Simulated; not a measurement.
The numbers below are computed, except where a source is named.
Question: Species: At XXXVII. Configuration: [Kr] 4d9 4f3 5d1 (not the ground configuration). Code: a radial shooting solver on a logarithmic mesh with Libxc functionals. Model: Dirac Kohn-Sham, PW91, spin-unpolarised, spherical densities, point nucleus; open shells fill j = l - 1/2 first. Some entries of the table are withheld. Estimate them.

orbital  occ.  eigenvalue (hartree)  r(max) (bohr)  <r> (bohr)
1s1/2       2             -3572.210       0.009289     0.01528
2s1/2       2             -690.3167        0.05453     0.06356
2p1/2       2             -665.7621        0.03964     0.05196
2p3/2       4             -570.1741        0.04771     0.06126
3s1/2       2             -207.8910         0.1533         (1)
3p1/2       2             -196.8957         0.1425      0.1552
3p3/2       4             -175.1150         0.1586      0.1717
3d3/2       4             -157.3914         0.1228      0.1488
3d5/2       6             -152.8103         0.1271      0.1537
4s1/2       2             -84.39562         0.3343      0.3447
4p1/2       2             -79.55172         0.3300      0.3420
4p3/2       4             -73.22276         0.3581      0.3695
4d3/2       4                   (2)         0.3433      0.3608
4d5/2       5                   (3)         0.3511      0.3686
4f5/2       3             -54.62695         0.2916      0.3425
4f7/2       0             -54.26614         0.2947      0.3459
5s1/2       0             -44.62652         0.6294      0.6232
5p1/2       0             -42.42135         0.6365         (4)
5p3/2       0             -40.03419         0.6783         (5)
5d3/2       1             -36.52503         0.6890      0.6801
5d5/2       0             -36.03379         0.7002      0.6903

Answer: 
(1) 3s1/2 <r> (bohr): 0.1645
(2) 4d3/2 eigenvalue (hartree): -65.47811
(3) 4d5/2 eigenvalue (hartree): -64.19920
(4) 5p1/2 <r> (bohr): 0.6307
(5) 5p3/2 <r> (bohr): 0.6686

The run behind this took 0.13 s on one thread (processor not recorded).
